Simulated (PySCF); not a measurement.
Magnetic shielding above rings: a mixed set.

NICS is the negative of the GIAO shielding at a point without a nucleus: at the ring centre (0) and 1 Å above and below it (1); zz is the component along the ring normal. Level: GIAO PBE0/pcSseg-1 (PySCF, non-relativistic, gas phase) on the GFN2-xTB geometries, one conformer each. Atom numbers follow the mapped SMILES.

Question: Order these rings by mean NICS(1)zz, lowest (most negative) first (ppm).
A. ring Si2–C3–C4–C5 in `[OH:1][Si@@H:2]1[CH2:3][CH2:4][C@@H:5]1[F:6]`
B. ring C3–N4–N5–C6–O7 in `[N:1]#[C:2][c:3]1[n:4][n:5][cH:6][o:7]1`
C. ring C4–S5–C6–C7–C8 in `[O:1]=[C:2]([Cl:3])[c:4]1[s:5][cH:6][cH:7][c:8]1[F:9]`
D. ring C1–C2–S3–C4–C10 in `[cH:1]1[cH:2][s:3][c:4]([Si@H:5]2[CH2:6][CH2:7][SiH2:8][O:9]2)[cH:10]1`
E. ring P5–C6–C7–C9 in `[F:1][C:2]([F:3])([F:4])[P:5]1[CH2:6][CH:7]([SiH3:8])[CH2:9]1`
F. ring C2–C3–O4–Si5 in `[CH3:1][C@@H:2]1[CH2:3][O:4][Si@@H:5]1[F:6]`
G. ring C3–Si4–C5 in `[CH3:1][O:2][C@@H:3]1[SiH2:4][C@@H:5]1[F:6]`

Answer: B (-29.8), D (-28.3), C (-22.0), G (-12.4), F (0.9), A (3.5), E (7.6).

```
                    SMILES                                                       ring  NICS(0)  NICS(1)  NICS(1)zz  HOMA  rms pucker (Å)  ring atoms with four or more neighbours
                N#Cc1nnco1  5-membered ring with 2 N and O; formal bonds all aromatic    -11.7    -11.5      -29.8  0.52            0.00                                        0
c1csc([Si@H]2CC[SiH2]O2)c1          5-membered ring with S; formal bonds all aromatic    -12.7    -11.9      -28.3  0.80            0.00                                        0
           O=C(Cl)c1sccc1F          5-membered ring with S; formal bonds all aromatic    -13.2    -10.3      -22.0  0.89            0.00                                        0
   CO[C@@H]1[SiH2][C@@H]1F           3-membered ring with Si; formal bonds all single    -19.0     -7.1      -12.4     –            0.00                                        3
       C[C@@H]1CO[Si@@H]1F     4-membered ring with O and Si; formal bonds all single     -3.8     -1.1        0.9     –            0.02                                        3
       O[Si@@H]1CC[C@@H]1F           4-membered ring with Si; formal bonds all single      2.5     -0.8        3.5     –            0.04                                        4
    FC(F)(F)P1CC([SiH3])C1            4-membered ring with P; formal bonds all single      5.0      1.6        7.6     –            0.06                                        3
```

NICS(0) gives another order. The isotropic NICS(1) gives another order. HOMA uses Krygowski's 1993 parameters; it is left out where a ring has a four-coordinate atom, a triple bond, no multiple bond or a kind of bond without parameters. NICS(1) and NICS(1)zz are means over the two faces.

Run times: 7 timed runs behind this (PBE0/pcSseg-1 NMR shielding; inputs of 8 to 20 atoms) needed 9.2 s to 2.1 min of wall time each (median 19 s), on one thread of various AMD EPYC, Arm Neoverse and Intel Xeon processors (where recorded). Some hosts were shared, so the times are rough.
